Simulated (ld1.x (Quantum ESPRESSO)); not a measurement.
**nitrogen (N): TM pseudisation with LDA (PZ), scalar-relativistic reference atom.**

| Quantity | Value |
| --- | --- |
| Element | N (Z = 7) |
| Generator | ld1.x (Quantum ESPRESSO) 7.5 |
| Type | norm-conserving Troullier–Martins (Kleinman–Bylander form) |
| Functional | LDA (PZ) |
| Relativity | scalar-relativistic |
| Frozen core | [He] |
| Valence charge | 5 |
| Reference configuration | 2s2 2p3 |
| Partial waves | 2p (bound): rc 1.15 bohr; 3d channel at 0.15 Ry: rc 1.00 bohr; 2s (bound): rc 1.15 bohr |
| Local potential | the s channel |
| Core correction | none |

Question: Estimate the cutoffs (Ry, on a coarse ladder) from which the occupation-weighted sum of valence levels, in a spherical-Bessel basis at the reference potential, stays within 10 and 1 mRy of its value at 400 Ry.

Answer: 80 Ry and 120 Ry.

Question: What does a ghost test show?

Answer: No extra level below or beside the all-electron valence levels (p, d, s, f tested).

Question: Tests: 2s2 2p2; 2s2 2p1; 2s2 2p0; 2s0 2p5; 2s1 2p0; 2s1 2p3; 2s2 2p2.5. Which has the largest error in its energy relative to the reference configuration, and how large is it?

Answer: 2s1 2p0, with +791 meV (all-electron minus pseudo) on +167.34 eV.

Cost: the calculation behind this took 0.65 s on one thread (processor not recorded).
